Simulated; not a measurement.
Two members of one family (Series Gevinyl3X), computed with an electronic-structure code in the gas phase. Binding counts from free atoms in the multiplicity of their measured ground term, without zero-point energy. A dash marks a value that wasn't run or was left out as unsound. The structures are stationary points that may keep the symmetry of their start. Remarks come from the PBE and PBE0 runs and from stability tests at other levels; not every state was tested. HOMO above LUMO (over both spins in singlets and doublets, within one spin in higher multiplets; at PBE or PBE0), or a gap under 0.15 eV within one spin, warns that the state may not be the lowest or that an electron is smeared out.

First: Ge(vinyl)3(pyrrolidide) (singlet, charge 0, PBE-D4/def2-SVP geometry).

```xyz
29

Ge    0.165    0.812    0.557
C    -1.241    1.520    1.714
C    -2.479    1.784    1.257
H    -0.992    1.741    2.768
H    -2.752    1.586    0.206
H    -3.267    2.211    1.904
C     1.200   -0.546    1.521
C     0.754   -1.155    2.639
H     2.159   -0.879    1.084
H    -0.199   -0.867    3.119
H     1.316   -1.968    3.130
C     1.349    2.208   -0.122
C     2.639    2.335    0.243
H     0.913    2.945   -0.821
H     3.119    1.632    0.948
H     3.279    3.151   -0.137
N    -0.729    0.114   -0.934
C     0.035   -0.164   -2.151
C     0.441   -1.660   -2.069
C    -0.639   -2.292   -1.146
C    -1.537   -1.094   -0.733
H     0.899    0.524   -2.254
H    -0.622   -0.002   -3.040
H     1.450   -1.757   -1.616
H     0.486   -2.136   -3.069
H    -1.223   -3.084   -1.657
H    -0.174   -2.751   -0.251
H    -2.434   -1.046   -1.397
H    -1.913   -1.163    0.308
```

| level | HOMO (eV) | LUMO (eV) | gap (eV) | vertical IE (eV) | vertical triplet (eV) | binding per atom (eV) |
| --- | --- | --- | --- | --- | --- | --- |
| LDA (SPW92)/def2-TZVP | -4.95 | -1.92 | 3.02 | – | – | 4.88 |
| PBE-D4/def2-SVP | -4.67 | -1.52 | 3.15 | 7.47 | 3.84 | 4.42 |
| PBE-D4/def2-TZVP | -4.80 | -1.67 | 3.13 | – | – | 4.38 |
| r2SCAN-D4/def2-TZVP | -5.03 | -1.50 | 3.52 | – | – | 4.27 |
| PBE0-D4/def2-SVP | -5.98 | -0.57 | 5.41 | 7.61 | 4.00 | 4.35 |

Remarks: gap within one spin near zero at PBE or PBE0 (+1 doublet).

Second: Ge(vinyl)3(tBu) (singlet, charge 0, PBE-D4/def2-SVP geometry).

```xyz
29

Ge    0.462    0.269   -0.131
C     0.089    1.713   -1.402
C    -0.465    2.894   -1.069
H     0.335    1.527   -2.465
H    -0.726    3.140   -0.024
H    -0.682    3.674   -1.821
C     0.692    0.995    1.675
C     1.314    2.159    1.944
H     0.307    0.398    2.523
H     1.724    2.800    1.144
H     1.448    2.527    2.978
C     2.104   -0.651   -0.676
C     3.207   -0.730    0.092
H     2.118   -1.134   -1.672
H     3.250   -0.261    1.091
H     4.119   -1.261   -0.240
C    -1.068   -1.037   -0.144
C    -1.260   -1.552   -1.579
C    -2.330   -0.303    0.330
C    -0.729   -2.199    0.800
H    -2.107   -2.274   -1.622
H    -1.491   -0.729   -2.286
H    -0.360   -2.082   -1.955
H    -2.576    0.558   -0.325
H    -2.224    0.083    1.365
H    -3.207   -0.990    0.322
H    -0.592   -1.861    1.847
H     0.201   -2.723    0.494
H    -1.552   -2.950    0.804
```

Task: Estimate how these quantities change from the first to the second (second minus first).

Result: 
```json
{"level": "LDA (SPW92)/def2-TZVP", "Δ HOMO (eV)": "-1.10", "Δ LUMO (eV)": "0.22", "Δ gap (eV)": "1.32", "Δ vertical IE (eV)": "–", "Δ vertical triplet (eV)": "–", "Δ binding per atom (eV)": "-0.10"}
{"level": "PBE-D4/def2-SVP", "Δ HOMO (eV)": "-1.16", "Δ LUMO (eV)": "0.25", "Δ gap (eV)": "1.41", "Δ vertical IE (eV)": "0.67", "Δ vertical triplet (eV)": "0.32", "Δ binding per atom (eV)": "-0.08"}
{"level": "PBE-D4/def2-TZVP", "Δ HOMO (eV)": "-1.11", "Δ LUMO (eV)": "0.22", "Δ gap (eV)": "1.33", "Δ vertical IE (eV)": "–", "Δ vertical triplet (eV)": "–", "Δ binding per atom (eV)": "-0.08"}
{"level": "r2SCAN-D4/def2-TZVP", "Δ HOMO (eV)": "-1.07", "Δ LUMO (eV)": "0.23", "Δ gap (eV)": "1.31", "Δ vertical IE (eV)": "–", "Δ vertical triplet (eV)": "–", "Δ binding per atom (eV)": "-0.05"}
{"level": "PBE0-D4/def2-SVP", "Δ HOMO (eV)": "-0.97", "Δ LUMO (eV)": "0.27", "Δ gap (eV)": "1.25", "Δ vertical IE (eV)": "0.88", "Δ vertical triplet (eV)": "0.05", "Δ binding per atom (eV)": "-0.07"}
```

Time and hardware: 24 timed runs behind this (inputs of 29 atoms) took 1.9 to 40 s of wall time each (median 9.3 s), on 4 threads of AMD EPYC 9R45 or Arm Neoverse V1. Among them: PBE-D4/def2-SVP single point (7 runs), 1.9 to 19 s each; PBE0-D4/def2-SVP single point (7 runs), 3.5 to 34 s each; PBE-D4/def2-TZVP single point (2 runs), 3.9 to 16 s each; r2SCAN-D4/def2-TZVP single point (2 runs), 6.5 to 35 s each; PBE0-D4/def2-TZVP single point (2 runs), 15 to 38 s each; PBE-D4/def2-SVP relaxation (2 runs), 20 to 40 s each. Launch command: `dft run in.yaml --threads 4 --pin off --events-out ev --progress --plain --max-ram 6963MiB`. Each time covers all that its run computed. The hosts were shared with other jobs. The program was a development build.
